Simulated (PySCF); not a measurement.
C$_{4}$H$_{12}$NSi, charge +1, singlet, geometry from GFN2-xTB (a state made from the parent by changing its charge). Base run: DF-R2SCAN/STO-3G (PySCF).

The PySCF input:
```python
from pyscf import gto, scf, dft

mol = gto.M(
    atom='''
C     1.506912   -0.964857    1.180814
N     0.932388   -0.187133    0.092915
C     1.955688    0.269902   -0.835757
Si   -0.710271    0.142554   -0.070780
C    -1.865289   -0.556171    1.235660
C    -1.239849    1.179382   -1.545094
H     2.026638   -1.834812    0.776817
H     2.231695   -0.356971    1.724228
H     0.744370   -1.303905    1.875299
H     2.481949   -0.589073   -1.254502
H     2.681558    0.889862   -0.307634
H     1.527449    0.847943   -1.648907
H    -2.899950   -0.299192    1.012779
H    -1.805798   -1.642692    1.289886
H    -1.640359   -0.162950    2.226489
H    -0.760472    2.157751   -1.545621
H    -0.998687    0.692616   -2.489477
H    -2.316090    1.346069   -1.532570
''',
    basis='sto-3g',
    charge=1,
    spin=0,
    verbose=5,
)

mf = dft.RKS(mol)
mf.xc = 'r2scan'
mf = mf.density_fit(auxbasis='def2-universal-jkfit')
mf.kernel()
mf.analyze()
```

Each row names what was changed in the base input (with any setting that the change needs).

```tsv
change	basis functions	E (Eh)	HOMO (eV)	HOMO-LUMO gap (eV)	core-seconds (rough)
base	46	-497.66529	-9.91	4.90	10
basis = LANL2DZ	77	-217.89960	-11.38	4.27	20
basis = pcseg-0	82	-502.59018	-11.46	4.36	20
basis = 3-21G	82	-500.81382	-11.23	4.33	30
basis = def2-SV(P)	112	-503.22807	-11.33	4.34	30
basis = pcseg-1	148	-503.45057	-11.34	4.33	50
basis = def2-SVP	148	-503.26405	-11.28	4.33	50
basis = 6-31G**	148	-503.50820	-11.20	4.31	40
basis = cc-pV(D+d)Z	153	-503.52574	-11.20	4.32	70
basis = 6-311G**	188	-503.57848	-11.27	4.31	60
basis = 6-311+G(2d,p)	242	-503.58908	-11.24	4.31	80
basis = aug-pcseg-1	250	-503.46219	-11.26	4.31	60
basis = aug-cc-pVDZ	250	-503.53119	-11.22	4.30	90
```

Totals compare only among sets that treat the same electrons; sets with core potentials leave the core out.
